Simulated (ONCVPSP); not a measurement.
**Pseudopotential generation for C: ONCV, PBE, scalar-relativistic.**

The input file (ONCVPSP 4.0.1):

```
# ATOM AND REFERENCE CONFIGURATION
# atsym  z   nc   nv     iexc    psfile
  C 6.00    1    2        4      upf
#
#   n    l    f
    1    0    2.00
    2    0    2.00
    2    1    2.00
#
# PSEUDOPOTENTIAL AND OPTIMIZATION
# lmax
    2
#
#   l,   rc,      ep,       ncon, nbas, qcut
    0    0.85    0.00    4    7    8.70
    1    3.25    0.00    4    8    3.50
    2    3.55    0.14    4    9    3.00
#
# LOCAL POTENTIAL
# lloc, lpopt,  rc(5),   dvloc0
    0    5    0.85    0.00
#
# VANDERBILT-KLEINMAN-BYLANDER PROJECTORs
# l, nproj, debl
    0    0    1.00
    1    2    3.30
    2    2    0.80
#
# MODEL CORE CHARGE
# icmod, fcfact, rcfact
    3    5.00    1.05
#
# LOG DERIVATIVE ANALYSIS
# epsh1, epsh2, depsh
   -2.00    5.00    0.02
#
# OUTPUT GRID
# rlmax, drl
    6.00    0.01
#
# TEST CONFIGURATIONS
# ncnf
    4
# nvcnf
#   n    l    f
    2
    2    0    2.00
    2    1    1.00
#
    2
    2    0    2.00
    2    1    0.00
#
    2
    2    0    1.00
    2    1    0.00
#
    2
    2    0    0.00
    2    1    4.00
#
```

Command:

```bash
oncvpsp.x < C.dat > C.out
```

Output (shortened: citation, most of the input echo, consistency checks and plot data are left out):

```
ONCVPSP  (Optimized Norm-Conservinng Vanderbilt PSeudopotential)
scalar-relativistic version 4.0.1

#   n    l    f        energy (Ha)
    1    0    2.00    -1.0046540E+01
    2    0    2.00    -5.0533470E-01
    2    1    2.00    -1.9423794E-01

Reference configufation results
  iterations    25
  all-electron total energy (Ha)   -3.77648101D+01

Begin loop to  construct optimized pseudo wave functions
and semi-local pseudopoentials for all angular momenta

Calculating optimized projector #   1

 for l=   0

    Fraction of norm inside rc  0.121772
    Optimizing pswf for qcut=   8.69 a_B^-1,  ecut=  37.75 Ha
    Residual kinetic energy error=  7.75D-04 Ha

    Energy error per electron        Cutoff
         Ha          eV             Ha
         0.01000     0.27211       11.90
         0.00100     0.02721       32.33
         0.00010     0.00272      150.49
         0.00001     0.00027      185.07

   Wellstate for l =  1  n =  6
     eigenvalue =   3.1058
     asymptotic potential =   3.6058
     half-point radius =  5.2106

Calculating optimized projector #   1

 for l=   1

    Fraction of norm inside rc  0.913238
    Optimizing pswf for qcut=   3.50 a_B^-1,  ecut=   6.11 Ha
    Residual kinetic energy error=  1.12D-04 Ha

    Energy error per electron        Cutoff
         Ha          eV             Ha
         0.01000     0.27211        3.98
         0.00100     0.02721        5.12
         0.00010     0.00272        6.46
         0.00001     0.00027       18.46

Calculating optimized projector #   2

 for l=   1

    Fraction of norm inside rc  0.264487
    Optimizing pswf for qcut=   3.50 a_B^-1,  ecut=   6.11 Ha
    Residual kinetic energy error=  2.26D-02 Ha

    Energy error per electron        Cutoff
         Ha          eV             Ha
         0.01000     0.27211       11.80
         0.00100     0.02721       25.08
         0.00010     0.00272       32.31
         0.00001     0.00027       48.21

   Wellstate for l =  2  n =  3
     eigenvalue =   0.1400
     asymptotic potential =   0.6400
     half-point radius = 10.7146

   Wellstate for l =  2  n =  5
     eigenvalue =   0.9400
     asymptotic potential =   1.4400
     half-point radius =  7.7211

Calculating optimized projector #   1

 for l=   2

    Fraction of norm inside rc  0.099551
    Optimizing pswf for qcut=   3.00 a_B^-1,  ecut=   4.49 Ha
    Residual kinetic energy error=  2.05D-06 Ha

    Energy error per electron        Cutoff
         Ha          eV             Ha
         0.01000     0.27211        0.48
         0.00100     0.02721        1.50
         0.00010     0.00272        2.77
         0.00001     0.00027        3.79

Calculating optimized projector #   2

 for l=   2

    Fraction of norm inside rc  0.251822
    Optimizing pswf for qcut=   3.00 a_B^-1,  ecut=   4.49 Ha
    Residual kinetic energy error=  7.49D-04 Ha

    Energy error per electron        Cutoff
         Ha          eV             Ha
         0.01000     0.27211        2.99
         0.00100     0.02721        4.31
         0.00010     0.00272        9.26
         0.00001     0.00027       28.17

Construct Vanderbilt / Kleinmman-Bylander projectors

B matrix Hermiticity error, ll=   1
   1   2   -4.5422E-05

  Orthonormal projector coefficients  1.9250E+00 -8.8509E-01

B matrix Hermiticity error, ll=   2
   1   2   -3.6349E-06

  Orthonormal projector coefficients -2.8912E+00 -4.5337E-01

Model core correction analysis
  based on d2Exc/dn_idn_j

d2excae - all-electron derivatives

   -5.038905D-02   -4.242127D-02
   -4.242534D-02   -3.933224D-02

d2excps - pseudofunction derivatives with no core correction

   -5.237734D-02   -4.057199D-02
   -4.057427D-02   -3.963193D-02

rms 2nd derivative error    1.649954E-03

rmatch, rhocmatch    0.6104    1.6232

Teter function model core charge with specified parameters

d2excps - pseudofunction derivatives with core correction

   -5.225987D-02   -4.089554D-02
   -4.089778D-02   -3.975908D-02

rms 2nd derivative error    1.444252E-03

Pseudoatom total energy   -5.154135

Diagnostic tests using Vanderbilt-Kleinman-Bylander pseudopotentials
  1 or more projectors used as specified by nproj input data

   l    rcore       rmatch      e in        delta e   norm test  slope test

   0   0.8532584   0.8791652  -0.5053347   0.0000008   1.0000078   1.0000039

   1   3.2585792   3.3575167  -0.1942379  -0.0000002   0.9999622   0.9999627
run_diag: lschvkbbe ERROR   2   4   1  60  3.10576207E+00  3.46633828E+00
   1   3.2585792   3.3575167   3.1057621   0.3605762   2.1494876   1.9787213

   2   3.5644948   3.6727206   0.1400000   0.0000004   1.0000086   1.0000086
   2   3.5644948   3.6727206   0.9400000   0.0000003   1.0001134   1.0001134

 Testing for bound ghosts
   n   l    E NL Schr. Eq   E Basis Diag.   E Cutoff

   2   1       -0.194238       -0.193707     28.56

 Testing for highly-localized positive-energy ghosts
       l    <radius>/rc     E Basis Diag.   E Cutoff

       1        0.912095        3.638837     28.56  WARNING - GHOST(+)

       2        0.976060        1.682390     34.65  WARNING - GHOST(+)

Test configuration 0

   n   l     f        eae           eps        diff
   1   0  2.0000  -10.04653975
   2   0  2.0000   -0.50533470   -0.50533386    8.40D-07
   2   1  2.0000   -0.19423794   -0.19423814   -2.10D-07

    Total energies and differences
      AE_ref= -3.77648101D+01  AE_tst= -3.77648101D+01  dif=  0.00D+00
      PS_ref= -5.15413457D+00  PS_tst= -5.15413457D+00  dif= -1.60D-14
      PSP excitation error=  1.60D-14

Test configuration 1

   n   l     f        eae           eps        diff
   1   0  2.0000  -10.59828850
   2   0  2.0000   -0.94660504   -0.94241619    4.19D-03
   2   1  1.0000   -0.62491307   -0.59748396    2.74D-02

    Total energies and differences
      AE_ref= -3.77648101D+01  AE_tst= -3.73656641D+01  dif=  3.99D-01
      PS_ref= -5.15413457D+00  PS_tst= -4.76275671D+00  dif=  3.91D-01
      PSP excitation error=  7.77D-03

Test configuration 2

   n   l     f        eae           eps        diff
   1   0  2.0000  -11.33875003
   2   0  2.0000   -1.48389780   -1.42074996    6.31D-02

    Total energies and differences
      AE_ref= -3.77648101D+01  AE_tst= -3.64779494D+01  dif=  1.29D+00
      PS_ref= -5.15413457D+00  PS_tst= -3.94945860D+00  dif=  1.20D+00
      PSP excitation error=  8.22D-02

Test configuration 3

   n   l     f        eae           eps        diff
   1   0  2.0000  -12.19649715
   2   0  1.0000   -2.06185373   -1.98237803    7.95D-02

    Total energies and differences
      AE_ref= -3.77648101D+01  AE_tst= -3.47068548D+01  dif=  3.06D+00
      PS_ref= -5.15413457D+00  PS_tst= -2.24930075D+00  dif=  2.90D+00
      PSP excitation error=  1.53D-01

Test configuration 4

psatom: WARNING lschvkbb convergence error n,l,iter=   2   1   1
ea(ii),et,emin,emax -2.238739E-01 -2.462613E-01 -2.462613E-01 -2.462613E-01
run_config: WARNING for fully non-local PS atom, stg. 2
 WARNING no output for configuration 5
```

The run took about 2.2 s on one core of a shared server CPU.
